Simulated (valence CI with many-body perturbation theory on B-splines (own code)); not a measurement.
## Es XXXVI: E2, M1 decay

Level of theory: valence CI with perturbative core correlation (CI+MBPT): four valence electrons over a frozen Dirac-Fock core [Kr] 4d10 4f14, a basis of 11 s, 11 p, 9 d, 7 f, 5 g, 2 h, 1 i functions for each j, with the one-electron correlation potential Σ1, the two-electron term Σ2, the three-electron term Σ3, Breit, model QED; selected CI, second order for the rest (own B-spline code, finite nucleus).

The last digits are not significant, and no measured levels were compared; by estimate large intervals hold to a few tenths of a per cent, small ones and those within an open d or f shell to about a per cent. The list stops below the first excitations out of the core.

Lines 1 to 8 of 8 in falling wavelength, among levels below 1921400 cm⁻¹, chosen from the decays that carry over 1 % of a level's rate. Wavelengths and rates use the calculated energies. Electric multipoles are in the length gauge, E1 and E2 with the static RPA response of the core. S is in atomic units (e²a₀⁴ for E2 and M2, e²a₀⁶ for E3), for M1 in squared Bohr magnetons. Weak lines are less certain than strong ones. Lines between different terms over intervals too small for the method are left out, as are lines whose strength nearly cancels. The highest levels of a list are the least certain.

Levels are named by their leading jj configuration (3d3/2^4 stands for four electrons in 3d with j = 3/2), which in mixed levels can hold well under half, so a name can repeat and another be missing.

```tsv
λ vac (nm)	Upper	Lower	Type	A (s⁻¹)	S (a.u.)
11.03	(5s^2 5p1/2 5p3/2) J=1	(5s^2 5p1/2^2) J=0	M1	8.49e+06	1.27e+00
10.81	(5s^2 5p3/2^2) J=2	(5s^2 5p1/2 5p3/2) J=2	M1	6.73e+06	1.57e+00
10.81	(5s^2 5p3/2^2) J=2	(5s^2 5p1/2 5p3/2) J=2	E2	2.62e+06	1.72e-01
10.75	(5s^2 5p1/2 5p3/2) J=2	(5s^2 5p1/2^2) J=0	E2	1.45e+06	9.28e-02
10.54	(5s^2 5p3/2^2) J=2	(5s^2 5p1/2 5p3/2) J=1	M1	6.88e+06	1.49e+00
10.54	(5s^2 5p3/2^2) J=2	(5s^2 5p1/2 5p3/2) J=1	E2	1.21e+06	7.01e-02
10.23	(5s^2 5p3/2^2) J=0	(5s^2 5p1/2 5p3/2) J=2	E2	4.66e+06	4.66e-02
9.988	(5s^2 5p3/2^2) J=0	(5s^2 5p1/2 5p3/2) J=1	M1	1.56e+07	5.74e-01
```

Run time: the run behind this took 95 s of wall time on one thread of Arm Neoverse V2. The host was shared, so the time is rough.
